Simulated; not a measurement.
Reactions of `CO[SiH](N)[SiH](N)F`.

Program: an electronic-structure code. Geometries: PBE0-D4/def2-TZVP. ΔE: electronic, gas phase. CBS: MP2 limit from def2 TZ/QZ plus the TZ coupled-cluster correction, frozen cores. This one scheme is used for every species. def2 core potentials past Kr. For Br, Sb outer-core shells are correlated without core-valence functions, which leaves a few kJ/mol of doubt a bond. Scalar relativity is left out up to krypton. One conformer a species, not always the lowest.

(1) Order these by ΔE at CCSD(T)/CBS, lowest first. (Estimate.)
A. `CO[Si@@H](N)[Si@H](N)F` + `[OH][SbH2]` → `N[SiH](F)[O][SbH2]` + `CO[SiH2]N`
B. `CO[Si@@H](N)[Si@H](N)F` + `OCF` → `N[SiH](F)OCF` + `CO[SiH2]N`
C. `CO[Si@@H](N)[Si@H](N)F` + `N[SiH2]N` → `N[SiH2]N[SiH](N)F` + `CO[SiH2]N`
D. `CO[Si@@H](N)[Si@H](N)F` + HBr → `N[SiH](F)Br` + `CO[SiH2]N`
E. `CO[Si@@H](N)[Si@H](N)F` + NH₃ → `CO[SiH](N)N` + `N[SiH2]F`

Largest T1 diagnostic: 0.014, for `[OH][SbH2]`.

Results:

(1) A (-151.7 kJ/mol), B (-126.5 kJ/mol), D (-117.7 kJ/mol), C (-101.2 kJ/mol), E (-87.2 kJ/mol).

Wall-clock times of runs on species here: PBE0-D4/def2-TZVP vibrational analysis (9 runs), 3.5 s to 3.7 min each. They ran on 2 to 4 threads of AMD EPYC 7R13 or Arm Neoverse V1 (where recorded), plus one NVIDIA H100 GPU for one of the runs. Some shared hosts and GPUs; development build.
